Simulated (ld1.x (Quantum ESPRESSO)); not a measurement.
## Co (Z = 27): PAW pseudisation with PBE, scalar-relativistic reference atom.

* Element: Co (Z = 27)
* Generator: ld1.x (Quantum ESPRESSO) 7.5
* Type: PAW
* Functional: PBE
* Relativity: scalar-relativistic
* Frozen core: [Ne] 3s2
* Valence charge: 15
* Reference configuration: 3p6 3d7 4s1 4p0 (charge +1)
* Partial waves: 4s (bound): rcut 2.20, rcutus 2.60 bohr; 4s channel at -0.55 Ry: rcut 2.20, rcutus 2.60 bohr; 3p (bound): rcut 1.30, rcutus 1.55 bohr; 4p (bound, empty): rcut 1.30, rcutus 1.55 bohr; 3d (bound): rcut 0.80, rcutus 0.95 bohr; 3d channel at 0.6 Ry: rcut 0.80, rcutus 0.95 bohr
* Local potential: all-electron potential smoothed inside 2.05 bohr (lloc = -1)
* Core correction: Bessel-smoothed model core inside 0.75 bohr
* Augmentation charge: GAUSS, radius 0.55 bohr

All-electron outer shells of the reference configuration (PBE, scalar-relativistic, ld1.x):

```csv
shell,level (eV),outermost node (bohr),outermost maximum (bohr)
3s,-111.23,0.31,0.66
3p,-74.47,0.28,0.68
3d,-16.96,–,0.66
4s,-12.76,0.96,2.21
4p,-7.47,1.04,2.76
```

Calculated quality:

* Cutoffs needed: 120 Ry and 200 Ry (the cutoffs (Ry, on a coarse ladder) from which the occupation-weighted sum of valence levels, in a spherical-Bessel basis at the reference potential, stays within 10 and 1 mRy of its value at 400 Ry)
* Ghost test: no extra level below or beside the all-electron valence levels (s, p, d, f tested) (spherical-Bessel basis up to 400 Ry, 20 bohr box)
* Configuration tests: 3 of 7 tests not solved or not reliable; not counted: 3p6 3d6 4s0 4p0 (solver errors, printed error -2179 eV); 3p6 3d5 4s0 4p0 (solver errors, printed error -1469 eV); 3p6 3d8 4s0 4p0 (solver errors, printed error -2416 eV)
* Lowest eigenvalue of the overlap operator: 0.09 (p channel)

Generation and tests took about 7.1 s on one core of a shared server CPU.
